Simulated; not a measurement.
Values are calculated unless marked as measured or tabulated.
Kinetic energies: the exact non-interacting value of the Kohn-Sham orbitals and orbital-free approximations, in hartree. Species: No [Rn] 5f14 7s2; Bk4+ [Rn] 5f7; Th4+ [Rn]. Level of theory: non-relativistic Kohn-Sham, r2SCAN, spin-polarised, spherical densities, point nucleus; meta-GGA in the generalised Kohn-Sham scheme (a radial shooting solver on a logarithmic mesh with Libxc functionals). Every spin shell is full or empty, so the densities are truly spherical. Functionals are evaluated on that one density, not self-consistently.

| functional | No | Bk4+ | Th4+ |
|---|---|---|---|
| exact | 32789.1 | 29096.6 | 24356.9 |
| Thomas-Fermi | 31395 | 27840 | 23279 |
| von Weizsacker | 10696 | 9658.7 | 8292.1 |
| TF + vW/9 | 32583 | 28913 | 24200 |
| TF + vW/5 | 33534 | 29772 | 24937 |
| LC94 | 32804 | 29111 | 24368 |
| revAPBEK | 32849 | 29152 | 24405 |
| Thakkar | 32517 | 28861 | 24165 |
| Pearson | 32542 | 28875 | 24166 |
| LKT | 37558 | 33413 | 28072 |
| PG1 | 36498 | 32456 | 27250 |
| DePristo-Kress | 32727 | 29044 | 24313 |
| Ernzerhof | 32644 | 28968 | 24248 |

Time and hardware: 3 timed runs behind this needed 0.29 to 0.38 s of wall time each, on one thread (processor not recorded).
